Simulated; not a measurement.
Reactions of `O[SiH2]C=[CH][GeH2][OH]`.

Program: an electronic-structure code. Geometries: PBE0-D4/def2-TZVP. ΔE: electronic, gas phase. CCSD(T)/CBS is the MP2 limit (def2-TZVPP, def2-QZVPP) plus CCSD(T) − MP2 in def2-TZVPP, frozen cores. This one scheme is used for every species. Double bonds are as drawn, so ΔE can hold a change between cis and trans. DFT in def2-TZVPP. B3LYP here is the variant with VWN-RPA as its local correlation; programs differ in this. def2 core potentials past Kr. For Ge, I outer-core shells are correlated without core-valence functions, which leaves a few kJ/mol of doubt a bond. Scalar relativity is left out up to krypton. One conformer a species, not always the lowest.

```json
{"reaction": "`O[SiH2]/C=[CH]\\[GeH2][OH]` + `C=C[SiH](O)O` → `C=C[SiH](O)O[SiH2]O` + `C=[CH][GeH2][OH]`", "CCSD(T)/CBS(def2) (kJ/mol)": "-125"}
{"reaction": "`O[SiH2]/C=[CH]\\[GeH2][OH]` + `O[SiH3]` → `[OH][GeH2][O][SiH3]` + `C=C[SiH2]O`", "CCSD(T)/CBS(def2) (kJ/mol)": "-64"}
{"reaction": "`O[SiH2]/C=[CH]\\[GeH2][OH]` + `N[SiH2][SiH3]` → `O[SiH2]N[SiH2][SiH3]` + `C=[CH][GeH2][OH]`", "CCSD(T)/CBS(def2) (kJ/mol)": "?"}
{"reaction": "`O[SiH2]/C=[CH]\\[GeH2][OH]` + HI → `[OH][GeH2][I]` + `C=C[SiH2]O`", "CCSD(T)/CBS(def2) (kJ/mol)": "-96"}
{"reaction": "`O[SiH2]/C=[CH]\\[GeH2][OH]` + `[CH3][AlH][OH]` → `[CH3][Al]([OH])[SiH2]O` + `C=[CH][GeH2][OH]`", "CCSD(T)/CBS(def2) (kJ/mol)": "18"}
{"reaction": "`O[SiH2]/C=[CH]\\[GeH2][OH]` + `[OH][GeH2][SiH3]` → `[OH][GeH2][GeH2][OH]` + `O[SiH2]/C=C/[SiH3]`", "CCSD(T)/CBS(def2) (kJ/mol)": "-12"}
{"reaction": "`O[SiH2]/C=[CH]\\[GeH2][OH]` + `S[SiH2]Cl` → `O[SiH2]S[SiH2]Cl` + `C=[CH][GeH2][OH]`", "CCSD(T)/CBS(def2) (kJ/mol)": "?"}
{"reaction": "`O[SiH2]/C=[CH]\\[GeH2][OH]` + CH₃NH₂ → `CN[SiH2]O` + `C=[CH][GeH2][OH]`", "CCSD(T)/CBS(def2) (kJ/mol)": "?"}
{"reaction": "`O[SiH2]/C=[CH]\\[GeH2][OH]` + `O[SiH2]O` → `[OH][GeH2][SiH](O)O` + `C=C[SiH2]O`", "CCSD(T)/CBS(def2) (kJ/mol)": "-12"}
{"reaction": "`O[SiH2]/C=[CH]\\[GeH2][OH]` + `OCO` → `O[SiH2]C(O)O` + `C=[CH][GeH2][OH]`", "CCSD(T)/CBS(def2) (kJ/mol)": "26"}
```

Task: Fill in the missing values. (Estimate.)

Result: Computed: `O[SiH2]/C=[CH]\[GeH2][OH]` + `N[SiH2][SiH3]` → `O[SiH2]N[SiH2][SiH3]` + `C=[CH][GeH2][OH]`: -75.5 kJ/mol; `O[SiH2]/C=[CH]\[GeH2][OH]` + `S[SiH2]Cl` → `O[SiH2]S[SiH2]Cl` + `C=[CH][GeH2][OH]`: -72.8 kJ/mol; `O[SiH2]/C=[CH]\[GeH2][OH]` + CH₃NH₂ → `CN[SiH2]O` + `C=[CH][GeH2][OH]`: -62.4 kJ/mol.

Largest T1 diagnostic: 0.012, for `[CH3][Al]([OH])[SiH2]O`.

Wall times of runs on species here (2 to 15 atoms): PBE0-D4/def2-TZVPP single point (24 runs), 0.35 to 7.5 s each on 2 to 4 threads, plus one NVIDIA H100 GPU for 3 of the runs; MP2/def2-QZVPP single point (21 runs), 4.3 to 40 s each on 2 to 4 threads, plus one NVIDIA H100 GPU for 5 of the runs; CCSD(T)/def2-TZVPP single point (24 runs), 0.8 s to 5.7 min each on 2 to 4 threads, plus one NVIDIA H100 GPU for 6 of the runs; PBE0-D4/def2-TZVP vibrational analysis (13 runs), 3.6 s to 4 min each on 2 to 4 threads. They ran on various AMD EPYC, Arm Neoverse and Intel Xeon processors (where recorded). Some hosts and some GPUs were shared with other jobs. The program was a development build.
